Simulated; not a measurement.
**Ligand exchange: Si(CH3)2(OH)2 + B(CH3)2(SiH3) → Si(CH3)2(OH)(SiH3) + B(CH3)2(OH)**

Species: Si(CH3)2(OH)2 (dimethylsilanediol), singlet; B(CH3)2(SiH3), singlet; Si(CH3)2(OH)(SiH3), singlet; B(CH3)2(OH), singlet. The partners trade OH for SiH3: Si–OH and B–SiH3 bonds give way to Si–SiH3 and B–OH.

Shapes, held fixed at every level: PBE0-D4/def2-TZVP. Flexible molecules stand in one conformer, not always the lowest. Programs: an electronic-structure code. Electronic energies: no zero-point or thermal term.

```
               level                    kind  ΔE (kJ/mol)  less CCSD(T)/CBS estimate
       HF/def2-TZVPP            Hartree–Fock        -34.1                       +7.5
r2SCAN-D4/def2-TZVPP                meta-GGA        -45.0                       -3.4
 B3LYP-D4/def2-TZVPP           global hybrid        -46.0                       -4.4
  PBE0-D4/def2-TZVPP           global hybrid        -50.4                       -8.8
  wB97X-V/def2-TZVPP  range-separated hybrid        -44.2                       -2.6
     CCSD/def2-TZVPP   coupled cluster or CI        -41.9                       -0.3
CCSD(T)/CBS estimate   coupled cluster or CI        -41.6                        0.0
```

The highest level, CCSD(T)/CBS estimate, gives ΔE = -41.6 kJ/mol; the levels span -50.4 to -34.1. The column of differences is taken from that level and isn't an error. No measured value is set beside it here. The CBS estimate extrapolates MP2 from def2-TZVPP and def2-QZVPP and adds CCSD(T) − MP2 in the triple-zeta set, cores frozen.

Time and hardware: 23 of the runs behind this (inputs of 11 to 15 atoms) needed 2.2 s to 3.9 min of wall time each (median 6 s), on 2 to 4 threads of AMD EPYC 7R13 or Arm Neoverse V2 (where recorded), plus one NVIDIA H100 GPU for 5 of the runs. Some hosts and some GPUs were shared with other jobs. The program was a development build.
